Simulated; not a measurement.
The numbers below are computed, except where a source is named.
Species: Ds I. Configuration: [Rn] 5f14 6d(up 4.75, down 4.25) 7s(up 0.5, down 0.5) (fractional occupations, a model configuration). Code: a radial shooting solver on a logarithmic mesh with Libxc functionals. Model: non-relativistic Kohn-Sham, PBE, spin-polarised, spherical densities, point nucleus; relativity is left out, which matters for an element this heavy.

Normalised radial functions P(r) = r R(r), r in bohr:

r	6s down	6p up	7s up
0.0008759	0.0399	0.0011	0.0110
0.001028	0.0460	0.0015	0.0127
0.001216	0.0533	0.0021	0.0147
0.001427	0.0610	0.0029	0.0168
0.001675	0.0696	0.0039	0.0192
0.001965	0.0789	0.0053	0.0218
0.002325	0.0895	0.0072	0.0247
0.002728	0.1000	0.0097	0.0276
0.003201	0.1108	0.0130	0.0305
0.003787	0.1218	0.0177	0.0336
0.004444	0.1313	0.0234	0.0362
0.005215	0.1390	0.0309	0.0383
0.00612	0.1438	0.0404	0.0397
0.007239	0.1442	0.0531	0.0398
0.008496	0.1384	0.0679	0.0382
0.00997	0.1249	0.0858	0.0344
0.0117	0.1020	0.1067	0.0281
0.01384	0.0665	0.1312	0.0183
0.01624	0.0215	0.1558	0.0059
0.01906	-0.0331	0.1795	-0.0092
0.02237	-0.0937	0.1987	-0.0259
0.02646	-0.1565	0.2090	-0.0432
0.03105	-0.2052	0.2033	-0.0566
0.03644	-0.2306	0.1763	-0.0636
0.0431	-0.2181	0.1201	-0.0601
0.05058	-0.1596	0.0392	-0.0439
0.05936	-0.0552	-0.0621	-0.0151
0.06965	0.0806	-0.1680	0.0224
0.0824	0.2226	-0.2567	0.0615
0.09669	0.3105	-0.2877	0.0856
0.1135	0.3066	-0.2401	0.0843
0.1332	0.1872	-0.1071	0.0510
0.1575	-0.0402	0.0964	-0.0119
0.1848	-0.2780	0.2869	-0.0773
0.2169	-0.4278	0.3918	-0.1178
0.2566	-0.3889	0.3374	-0.1054
0.3011	-0.1439	0.1184	-0.0361
0.3534	0.2173	-0.1936	0.0641
0.4147	0.5280	-0.4676	0.1472
0.4906	0.6167	-0.5666	0.1643
0.5757	0.3973	-0.4086	0.0935
0.6756	-0.0513	-0.0422	-0.0382
0.7928	-0.5597	0.4079	-0.1748
0.9378	-0.9624	0.8099	-0.2576
1.101	-1.1126	1.0177	-0.2404
1.291	-1.0354	1.0265	-0.1282
1.516	-0.8107	0.8785	0.0480
1.793	-0.5306	0.6411	0.2516
2.104	-0.3038	0.4152	0.4190
2.469	-0.1491	0.2359	0.5323
2.921	-0.0591	0.1124	0.5814
3.427	-0.0203	0.0476	0.5651
4.022	-0.0057	0.0170	0.5005
4.72	-0.0012	0.0050	0.4059
5.583	-0.0002	0.0011	0.2961
6.552	0.0000	0.0002	0.1989
7.689	0.0000	0.0000	0.1198
9.023	0.0000	0.0000	0.0635
10.67	0.0000	0.0000	0.0280
12.53	0.0000	0.0000	0.0108

6s down: eigenvalue -67.879 eV, 5 radial nodes at r = 0.0173, 0.0635, 0.153, 0.322, 0.665 bohr, <r> = 1.22 bohr, 90 % of the charge inside 1.72 bohr. 6p up: eigenvalue -44.009 eV, 4 radial nodes at r = 0.0540, 0.146, 0.321, 0.686 bohr, <r> = 1.33 bohr, 90 % of the charge inside 1.91 bohr. 7s up: eigenvalue -3.759 eV, 6 radial nodes at r = 0.0173, 0.0635, 0.153, 0.320, 0.647, 1.46 bohr, <r> = 3.72 bohr, 90 % of the charge inside 5.61 bohr.

Time and hardware: the run behind this took 0.27 s of wall time on one thread (processor not recorded).
